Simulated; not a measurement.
`CC[CH](F)[AlH2]` + `[SiH3][AlH][SH]` → `[AlH2][S][AlH][SiH3]` + `CCCF`  (ligand exchange at the Al–C bond)

Program: an electronic-structure code. Geometries: PBE0-D4/def2-TZVP. ΔE: electronic, gas phase. CCSD(T)/CBS adds triple-zeta CCSD(T) − MP2 to the extrapolated MP2 energy (def2 sets, frozen cores). DFT in def2-TZVPP. B3LYP here is the variant with VWN-RPA as its local correlation; programs differ in this. One conformer a species, not always the lowest. Close contacts that the SMILES don't draw, and that count in the energies: H···Al 2.01 Å in `[AlH2][S][AlH][SiH3]`.

`CC[CH](F)[AlH2]`:

Z-matrix (Å, degrees):
```
C
C 1 1.521
H 1 1.091 2 110.7
H 1 1.092 2 111.3 3 -120.2
H 1 1.094 2 110.8 3 119.6
C 2 1.519 1 113.5 3 -58.4
H 2 1.097 1 110.0 3 -179.1
H 2 1.097 1 109.5 3 64.4
Al 6 1.989 2 114.5 1 -177.4
F 6 1.411 2 108.9 1 59.6
H 6 1.101 2 107.9 1 -54.6
H 9 1.584 6 120.9 2 -114.2
H 9 1.590 6 117.7 2 65.0
```

`[SiH3][AlH][SH]`:

Z-matrix (Å, degrees):
```
Si
Al 1 2.447
H 1 1.491 2 110.7
H 1 1.489 2 111.9 3 120.5
H 1 1.491 2 110.9 3 -118.9
S 2 2.185 1 116.7 3 -117.9
H 2 1.585 1 125.6 3 61.9
H 6 1.344 2 94.3 1 179.7
```

`[AlH2][S][AlH][SiH3]`:

Cartesian coordinates in Å:
```
Al -0.550 -1.528 -0.601
S 0.646 -1.957 1.240
Al 0.608 0.137 1.731
Si 0.164 1.344 -0.367
H -1.991 -0.909 -0.344
H -0.160 -2.300 -1.925
H 0.955 0.772 3.134
H -1.084 2.118 -0.581
H 0.091 0.202 -1.391
H 1.319 2.123 -0.897
```

`CCCF`:

Z-matrix (Å, degrees):
```
C
C 1 1.519
H 1 1.091 2 110.8
H 1 1.092 2 111.2 3 -120.1
H 1 1.094 2 111.1 3 119.8
C 2 1.507 1 113.2 3 -59.2
H 2 1.095 1 110.4 3 62.7
H 2 1.096 1 110.4 3 -179.7
F 6 1.387 2 110.4 1 62.4
H 6 1.096 2 111.3 1 -56.6
H 6 1.094 2 111.5 1 -178.4
```

Problem. Is it downhill or uphill in electronic energy at CCSD(T)/CBS, and by how much? (Estimate.)

Solution. The calculation gave: Downhill: ΔE = -1.71 eV.

Problem. What do these levels give: PBE-D4, r2SCAN-D4, PBE0-D4, B3LYP-D4, ωB97X-V, PBE, PBE0, HF/def2-TZVPP, HF/def2-QZVPP, MP2/def2-QZVPP, HF/CBS(def2), MP2/CBS(def2)? (An estimate is asked.)

Solution. The program gave: PBE-D4 -1.70, r2SCAN-D4 -1.77, PBE0-D4 -1.77, B3LYP-D4 -1.59, ωB97X-V -1.65, PBE -1.65, PBE0 -1.73, HF/def2-TZVPP -1.55, HF/def2-QZVPP -1.55, MP2/def2-QZVPP -1.77, HF/CBS(def2) -1.55, MP2/CBS(def2) -1.78 eV.

Largest T1 diagnostic among the species: 0.013.

The D4 term adds −0.08 eV with B3LYP and −0.04 eV with PBE0; it sums over pairs of atoms, weighted by their polarisabilities, and B3LYP, whose exchange is more repulsive, gets the larger term. In def2-TZVPP, CCSD(T) changes the Hartree–Fock value by −0.13 eV (the triples alone add −0.04 eV) and MP2 changes it by −0.21 eV.

Wall-clock times of runs on species here (8 to 13 atoms): PBE-D4/def2-TZVPP single point (4 runs), 1.7 to 6 s each; B3LYP-D4/def2-TZVPP single point (4 runs), 2.3 to 13 s each; r2SCAN-D4/def2-TZVPP single point (4 runs), 2.6 to 13 s each; MP2/def2-QZVPP single point (4 runs), 12 to 48 s each; PBE0-D4/def2-TZVP relaxation (4 runs), 10 s to 2.3 min each; CCSD(T)/def2-TZVPP single point (4 runs), 26 s to 10 min each. They ran on 2 to 4 threads of various Arm Neoverse and Intel Xeon processors. The hosts were shared, and the program was a development build.
